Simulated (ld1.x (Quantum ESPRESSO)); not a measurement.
Building the ultrasoft potential for Ra (LDA (PZ), fully relativistic).

ld1.x (Quantum ESPRESSO) 7.5 input, shortened:

```
&input
   title='Ra', zed=88., rel=2, dft='PZ', iswitch=3,
   config='[Rn] 6d0 7s1.75 7p0', rel_dist='average'
 /
 &inputp
   pseudotype=3, tm=.true., lloc=-1, rcloc=1.95,
   nlcc=.true., new_core_ps=.true., rcore=0.45
 /
6
7S  1  0   1.75   0.00  2.85  3.75  0.0
7S  1  0   0.00   0.85  2.85  3.75  0.0
7P  2  1   0.00   0.00  4.20  4.50  0.0
7P  2  1   0.00   1.35  4.20  4.50  0.0
6D  3  2   0.00   0.00  0.95  1.00  0.0
6D  3  2   0.00   0.60  0.95  1.00  0.0
 &test
   configts(1)='6d0 7s1.75 7p0'
 /
```

Open shells are filled in proportion to 2j + 1 (rel_dist='average').

All-electron outer shells of the reference configuration (LDA (PZ), scalar-relativistic, ld1.x):

```csv
shell,level (eV),outermost node (bohr),outermost maximum (bohr)
6s,-36.52,0.86,1.51
6p,-18.03,0.98,1.84
7s,-4.50,1.99,3.95
6d,-2.58,1.22,3.00
7p,-1.93,2.55,5.53
```

(1) Is a potential produced?

Answers

(1) No. ld1.x (Quantum ESPRESSO) 7.5 stopped with "run_pseudo: Errors in PS-KS equation": the pseudo-atom solver did not find the valence states with the expected number of nodes, which is the usual sign of a ghost state. The 6d radius of 0.95 bohr lies inside the outermost node of the all-electron wave at 1.22 bohr. Before that it printed "Warning: n=1, l=0 expected 0 nodes, found 1".

Cost: the calculation behind this lasted 0.7 s of wall time on one thread (processor not recorded).
